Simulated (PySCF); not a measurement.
Dipole moment of molecules with a metal or metalloid centre, at PBE and at PBE0.

Values in D, from PySCF. Where two bases are given, the first is that of PBE. PBE0 is a level with its own limits.

| system | basis | PBE | PBE0 | PBE − PBE0 |
|---|---|---|---|---|
| Al2(mu-OH)2(F)4 singlet | def2-TZVP | 0.02 | 0.02 | 0.00 |
| Ge(H)(OMe) singlet | def2-TZVP | 0.84 | 0.88 | -0.04 |
| N[SiH2][SiH](Cl)Cl singlet | def2-TZVP | 1.12 | 1.10 | 0.03 |
| Cl[SiH](Cl)[GeH3] singlet | def2-TZVP | 1.38 | 1.51 | -0.13 |
| Ga(OH)(SH)2 singlet | def2-TZVP | 1.86 | 1.98 | -0.11 |
| B(F)2(iPr) singlet | def2-TZVP | 1.50 | 1.62 | -0.12 |
| Ga(OH)2(NH2) singlet | def2-TZVP | 2.08 | 2.17 | -0.09 |
| Si(CCH)(F)3 singlet | def2-TZVP | 2.57 | 2.73 | -0.16 |
| Al2(mu-Br)2(F)4 singlet | def2-TZVP | 0.00 | 0.00 | 0.00 |
| Si(Me)(OMe)3 singlet | def2-SVP | 1.30 | 1.42 | -0.12 |
| Cl[SiH2]C#C[SiH2]Cl singlet | def2-TZVP | 0.02 | 0.02 | 0.00 |
| Ge(H)(NH2)2(NMe2) singlet | def2-SVP | 1.51 | 1.60 | -0.09 |
| In(Me)(OSiH3)2 singlet | def2-TZVP | 3.04 | 3.09 | -0.04 |
| B(H)(F)(Me) singlet | def2-TZVP | 1.23 | 1.31 | -0.08 |
| trisilane singlet | def2-TZVP | 0.08 | 0.08 | 0.00 |
| [OH][Al]([OH])[O][Si](F)(F)F singlet | def2-TZVP | 3.10 | 3.15 | -0.05 |
| B(NH2)(NMe2)2 singlet | def2-SVP | 0.78 | 0.74 | 0.05 |
| Al2(mu-NH2)2(Me)4 singlet | def2-SVP | 0.03 | 0.03 | 0.00 |
| Ga(OH)2(OiPr) singlet | def2-TZVP | 2.05 | 2.18 | -0.13 |
| Si(Cl)3(SeH) singlet | def2-TZVP | 1.08 | 1.13 | -0.06 |
| F[SiH](F)c1ccc([SiH2]Cl)cc1 singlet | def2-SVP | 1.09 | 1.22 | -0.13 |
| In(Et)2(Vi) singlet | def2-SVP | 0.31 | 0.31 | 0.00 |
| F[Si](F)(F)[SiH2][GeH3] singlet | def2-TZVP | 2.42 | 2.57 | -0.15 |
| [OH][Al]([OH])[O][SiH2]O[Si](Cl)(Cl)Cl singlet | def2-TZVP | 1.00 | 1.05 | -0.05 |

Question: What do these rows say about the size and sign of the difference from PBE0?

Answer: The mean difference from PBE0 is -0.06 D (median -0.05) and the mean absolute one 0.07 D (median 0.05); PBE lies above in 2 and below in 22 of 24 cases. It is closest for Al2(mu-Br)2(F)4 singlet (0.00), Al2(mu-OH)2(F)4 singlet (0.00), Al2(mu-NH2)2(Me)4 singlet (0.00) and furthest off for Si(CCH)(F)3 singlet (-0.16), F[Si](F)(F)[SiH2][GeH3] singlet (-0.15), Ga(OH)2(OiPr) singlet (-0.13).
